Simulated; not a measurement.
Correlation energies from several functionals, in hartree. Species: N4+ [He] 2s1; C3+ [He] 2s1; Cn [Rn] 5f14 6d10 7s2; Si4+ [Ne]; Ra+ [Rn] 7s1. All-electron calculation, non-relativistic Kohn-Sham, r2SCAN, spin-polarised, spherical densities, point nucleus; meta-GGA in the generalised Kohn-Sham scheme. Program: a radial shooting solver on a logarithmic mesh with Libxc functionals. Every spin shell is full or empty, so the densities are truly spherical. Functionals are evaluated on that one density, not self-consistently.

functional,N4+,C3+,Cn,Si4+,Ra+
PW92,-0.21462,-0.20312,-12.205,-0.87736,-9.1466
Chachiyo,-0.21101,-0.19953,-12.085,-0.86258,-9.0502
PBEsol,-0.073917,-0.072850,-8.2435,-0.46068,-6.0450
P86,-0.066079,-0.061642,-8.2968,-0.44533,-6.0792
PW91,-0.069681,-0.067750,-7.9270,-0.43444,-5.7979
AM05,-0.18790,-0.17779,-11.581,-0.79235,-8.6312
revTPSS,-0.057800,-0.057279,-7.4700,-0.40291,-5.4468
SCAN,-0.055795,-0.054506,-7.4713,-0.37861,-5.4345
B95,-0.077256,-0.073135,-9.2850,-0.47023,-6.7353
Tao-Mo,-0.039838,-0.039294,-7.2939,-0.35455,-5.2878

Time and hardware: 5 timed runs behind this needed 0.06 to 0.26 s of wall time each (median 0.07 s), on one thread (processor not recorded).
